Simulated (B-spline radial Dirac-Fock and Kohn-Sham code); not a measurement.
# X-ray lines that fill the K vacancy in At⁴⁺

System: astatine as At⁴⁺, [Xe] 4f14 5d10 6s2 6p1.

These are calculated numbers from an atomic code on a B-spline grid; the model is a relativistic independent-particle model: LDA orbitals of the hole state, radiative multipoles to third order, Auger rates from the Coulomb interaction with a continuum orbital, Dirac-Fock energies.

```
        line  multipole  energy (eV)  rate (s⁻¹)  share (%)
        K-L1         M1      78231.8    6.42e+13     0.0641
  Kα2 (K-L2)         E1      78942.6    2.95e+16       29.5
  Kα1 (K-L3)         E1      81512.6    4.90e+16       49.0
        K-M1         M1      91400.1    2.03e+13     0.0203
  Kβ3 (K-M2)         E1      91718.7    5.45e+15       5.44
  Kβ1 (K-M3)         E1      92303.8    1.07e+16       10.7
Kβ5'' (K-M4)         E2      92816.5    1.63e+14      0.163
 Kβ5' (K-M5)         E2      92937.6    1.94e+14      0.194
Kβ2'' (K-N2)         E1      94814.5    1.32e+15       1.32
 Kβ2' (K-N3)         E1      94961.8    2.63e+15       2.63
        K-N4         E2      95188.7    4.48e+13     0.0448
        K-N5         E2      95216.2    5.34e+13     0.0533
        K-O2         E1      95573.7    2.80e+14      0.280
        K-O3         E1      95603.5    5.50e+14      0.550
        K-P3         E1      95727.1    1.65e+13     0.0165
```

The listed lines hold 100.0 % of the radiative rate. The radiative width is 65.9 eV in the length form and 67.4 eV in the velocity form; the two differ because the transition energies are not eigenvalue differences of the potential that gave the orbitals. Kα2/Kα1 is 0.603 and Kβ/Kα is 0.273.
